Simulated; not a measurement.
Reactions of C6H17GeNO (`C[O][GeH]([CH3])[NH]C(C)(C)C`).

Program: an electronic-structure code. Geometries: PBE0-D4/def2-TZVP. ΔE: electronic, gas phase. CCSD(T)/CBS adds triple-zeta CCSD(T) − MP2 to the extrapolated MP2 energy (def2 sets, frozen cores). This one scheme is used for every species, atoms too. DFT in def2-TZVPP. Open shells (•) are unrestricted, without spin–orbit coupling. Spin–orbit coupling would lower the free atoms: a little for C, O; clearly for Ge. For Ge, Se outer-core shells are correlated without core-valence functions, so the limit isn't a true one: a few kJ/mol of doubt a bond, and 10 to 20 or more in all where bonds break to atoms. Scalar relativity is left out up to krypton. Each species was taken in one conformer, which may not be the lowest.

```
                                                                      reaction  CCSD(T)/CBS(def2) (eV)
         `C[O][GeH]([CH3])[NH]C(C)(C)C` + H₂ → `C[O][GeH2][CH3]` + `CC(C)(C)N`                    0.05
  `C[O][GeH]([CH3])[NH]C(C)(C)C` + H–F → `[CH3][GeH]([F])[NH]C(C)(C)C` + CH₃OH                   -0.37
 `C[O][GeH]([CH3])[NH]C(C)(C)C` + H₂Se → `C[O][GeH]([CH3])[SeH]` + `CC(C)(C)N`                   -0.50
   `C[O][GeH]([CH3])[NH]C(C)(C)C` + H₂S → `C[O][GeH]([CH3])[SH]` + `CC(C)(C)N`                       ?
`C[O][GeH]([CH3])[NH]C(C)(C)C` + SiH₄ → `C[O][GeH]([CH3])[SiH3]` + `CC(C)(C)N`                    0.12
                 `C[O][GeH]([CH3])[NH]C(C)(C)C` → 6 C• + Ge• + 17 H• + N• + O•                       ?
```

Question: Fill in the missing values. (An estimate is asked.)

Answer: Computed: `C[O][GeH]([CH3])[NH]C(C)(C)C` + H₂S → `C[O][GeH]([CH3])[SH]` + `CC(C)(C)N`: -0.38 eV; `C[O][GeH]([CH3])[NH]C(C)(C)C` → 6 C• + Ge• + 17 H• + N• + O•: +102.84 eV.

Largest T1 diagnostic: 0.012, for `C[O][GeH]([CH3])[SiH3]`.

Wall times of runs on species here (2 to 26 atoms): PBE0-D4/def2-TZVPP single point (13 runs), 0.05 to 15 s each on 2 to 6 threads, plus one NVIDIA H100 GPU for 4 of the runs; PBE0-D4/def2-TZVP relaxation (13 runs), 0.15 to 52 s each on 2 to 6 threads, plus one NVIDIA H100 GPU for 5 of the runs. They ran on AMD EPYC 7R13 or Intel Xeon 6975P-C (where recorded). Some hosts and some GPUs were shared, and the program was a development build.
